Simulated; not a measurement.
The numbers below are computed, except where a source is named.
Coulomb parameter of the 6d shell of the rutherfordium ion Rf+ in the model configuration [Rn] 5f14 6d1.5 7s1.5, as a second difference U = [E(n + 0.5) + E(n - 0.5) - 2 E(n)] / (0.5)^2 with all orbitals relaxed. "Bare": the charge of the atom changes with n. "Screened": the 7s shell takes up the change at fixed total charge, which measures U(6d,6d) + U(7s,7s) - 2 U(6d,7s). Code: a radial shooting solver on a logarithmic mesh with Libxc functionals. Model: scalar-relativistic Kohn-Sham, PBE, spin-unpolarised, spherical densities, finite nucleus; Fermi nuclear charge, rms radius 5.95 fm (estimated from 0.836 A^(1/3) + 0.57 fm).

[
 {"case": "start", "configuration": "[Rn] 5f14 6d1.5 7s1.5", "E - E(n) (eV)": "0.000"},
 {"case": "bare +0.5", "configuration": "[Rn] 5f14 6d2 7s1.5", "E - E(n) (eV)": "-3.533"},
 {"case": "bare -0.5", "configuration": "[Rn] 5f14 6d1 7s1.5", "E - E(n) (eV)": "5.518"},
 {"case": "screened +0.5", "configuration": "[Rn] 5f14 6d2 7s1", "E - E(n) (eV)": "1.623"},
 {"case": "screened -0.5", "configuration": "[Rn] 5f14 6d1 7s2", "E - E(n) (eV)": "-1.566"}
]

U(bare) = 7.937 eV, U(screened by 7s) = 0.228 eV, against the Slater integral F0(6d,6d) = 9.952 eV with frozen orbitals.

Timing: 5 timed runs behind this took 0.17 to 0.18 s of wall time each (median 0.17 s), on one thread (processor not recorded).
